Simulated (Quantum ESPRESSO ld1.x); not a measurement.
ld1.x (Quantum ESPRESSO 7.5) input

```
 &input
    zed=100.0,
    iswitch=1,
    rel=1,
    lsd=1,
    dft='PW',
    config='[Kr] 4d10',
    verbosity='high',
    prefix='ld1',
    max_out_wfc=37,
    file_charge='ld1.rho',
 /
```

It prints (banner and zero overlaps left out):

```
     Program LD1 v.7.5 starts

     --------------------------- All-electron run ----------------------------

     scalar relativistic calculation

     atomic number is100.00
     dft =PW   lsd =1 sic =0 latt =0  beta=0.20 tr2=1.0E-14
     Exchange-correlation= PW
                           (   1   4   0   0   0   0   0)
     mesh =2153 r(mesh) = 100.56757 a.u. xmin = -8.00 dx = 0.00800
     1 Ry =  13.60569312 eV, c = 137.03599908

     n l     nl                  e(Ry)          e(Ha)          e(eV)
     1 0     1S 1( 1.00)  -10705.549079177   -5352.774539588-145656.4154844
     2 0     2S 1( 1.00)   -2232.607925787   -1116.303962894 -30376.1783022
     2 1     2P 1( 3.00)   -1830.496232802    -915.248116401 -24905.1700063
     3 0     3S 1( 1.00)    -726.001740738    -363.000870369  -9877.7568912
     3 1     3P 1( 3.00)    -615.962082481    -307.981041241  -8380.5910696
     4 0     4S 1( 1.00)    -321.137096720    -160.568548360  -4369.2927884
     4 1     4P 1( 3.00)    -282.073291045    -141.036645522  -3837.8026361
     3 2     3D 1( 5.00)    -534.896277627    -267.448138814  -7277.6346060
     4 2     4D 1( 5.00)    -250.151902240    -125.075951120  -3403.4900160
     1 0     1S 2( 1.00)  -10705.549079177   -5352.774539588-145656.4154844
     2 0     2S 2( 1.00)   -2232.607925787   -1116.303962894 -30376.1783022
     2 1     2P 2( 3.00)   -1830.496232802    -915.248116401 -24905.1700063
     3 0     3S 2( 1.00)    -726.001740738    -363.000870369  -9877.7568912
     3 1     3P 2( 3.00)    -615.962082481    -307.981041241  -8380.5910696
     4 0     4S 2( 1.00)    -321.137096720    -160.568548360  -4369.2927884
     4 1     4P 2( 3.00)    -282.073291045    -141.036645522  -3837.8026361
     3 2     3D 2( 5.00)    -534.896277627    -267.448138814  -7277.6346060
     4 2     4D 2( 5.00)    -250.151902240    -125.075951120  -3403.4900160

     final scf error:  7.4E-15 reached in  31 iterations

     Etot =  -65252.441559 Ry,  -32626.220779 Ha, -887804.695372 eV
     Total magnetization:    0.00 Bohr mag.

     Ekin =   81085.501195 Ry,   40542.750598 Ha, 1103224.445987 eV
     Encl = -158839.071751 Ry,  -79419.535875 Ha,-2161115.666185 eV
     Eh   =   13335.038443 Ry,    6667.519222 Ha,  181432.440842 eV
     Exc  =    -833.909446 Ry,    -416.954723 Ha,  -11345.916015 eV
```

Run on one thread of a shared host, so times are rough (Intel(R) Xeon(R) Processor @ 2.60GHz): 0.73 s of CPU time, 1.5 s wall, 31 iterations on 2153 mesh points.
